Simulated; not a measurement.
Consider the redistribution: `O=C=[N][InH2]` + `[F][GeH]([Cl])[I]` → `[InH2][I]` + `O=C=[N][GeH]([F])[Cl]`.

Program: an electronic-structure code. Geometries: PBE0-D4/def2-TZVP. ΔE: electronic, gas phase. CCSD(T)/CBS adds triple-zeta CCSD(T) − MP2 to the extrapolated MP2 energy (def2 sets, frozen cores). Functionals use def2-TZVPP. HSE06 is defined as in plane-wave codes. Elements past krypton have def2 core potentials. For Ge, I, In outer-core shells are correlated without core-valence functions, which leaves a few kJ/mol of doubt a bond. Scalar relativity is left out up to krypton. Each species was taken in one conformer, which may not be the lowest.

`O=C=[N][InH2]`:

Cartesian coordinates in Å:
```
O -0.710 1.299 -2.454
C -0.397 0.549 -1.612
N -0.073 -0.267 -0.793
In 0.312 -0.477 1.205
H 0.741 -2.080 1.578
H 0.127 0.976 2.077
```

`[F][GeH]([Cl])[I]`:

Z-matrix (Å, degrees):
```
Ge
F 1 1.724
I 1 2.477 2 107.4
Cl 1 2.126 2 106.0 3 118.5
H 1 1.527 2 108.1 3 -122.8
```

`[InH2][I]`:

Cartesian coordinates in Å:
```
In 0.264 0.117 -0.145
I -1.920 -0.852 1.054
H 1.634 -0.893 -0.006
H 0.023 1.628 -0.904
```

`O=C=[N][GeH]([F])[Cl]`:

Cartesian coordinates in Å:
```
O 0.051 0.015 2.920
C -0.136 0.278 1.807
N -0.369 0.625 0.675
Ge -0.036 0.030 -0.994
F -1.195 -1.198 -1.324
Cl 1.870 -0.900 -1.075
H -0.185 1.150 -2.009
```

| level | ΔE (kcal/mol) |
| --- | --- |
| r2SCAN-D4 | -11.4 |
| HSE06 | -11.7 |
| BHLYP | -12.9 |
| HF/def2-QZVPP | -15.3 |

What does CCSD(T)/CBS give? (Best estimate.)

Computed: -11.5 kcal/mol. The listed levels differ from it by 0.1, -0.2, -1.4, -3.8 kcal/mol.

What do rigid-rotor, harmonic-oscillator terms from PBE0-D4/def2-TZVP frequencies (298.15 K, 1 bar) make of the CCSD(T)/CBS value? (Best estimate.)

The calculation gave: ΔZPE = +0.4 kcal/mol, ΔH = -11.2 kcal/mol, ΔS = -5 J/(mol·K), ΔG = -10.8 kcal/mol. Modes under 50 cm⁻¹ make the entropy rough.

Largest T1 diagnostic among the species: 0.017.

At CCSD(T), def2-SVP lies −3.2 kcal/mol from the extrapolated value and def2-TZVPP −0.3 kcal/mol. From PBE to PBE0 (25 % exact exchange), in def2-TZVPP and without D4, ΔE moves by −1.6 kcal/mol.

CCSD(T)/CBS has its own doubt, a few kJ/mol and more with outer-core shells, so smaller differences from it don't rank the levels.

Wall times of runs on species here (4 to 7 atoms): PBE0-D4/def2-TZVPP single point (4 runs), 0.8 to 6 s each; r2SCAN-D4/def2-TZVPP single point (4 runs), 1.2 to 7 s each; CCSD(T)/def2-SVP single point (4 runs), 1.1 to 12 s each; PBE0-D4/def2-TZVP relaxation (4 runs), 11 to 65 s each; PBE0-D4/def2-TZVP vibrational analysis (4 runs), 18 s to 3.6 min each; CCSD(T)/def2-TZVPP single point (4 runs), 9 s to 3.5 min each. They ran on 2 to 4 threads of Arm Neoverse N1 or Intel Xeon 6975P-C (where recorded). Some hosts were shared, so the times are rough. The program was a development build.
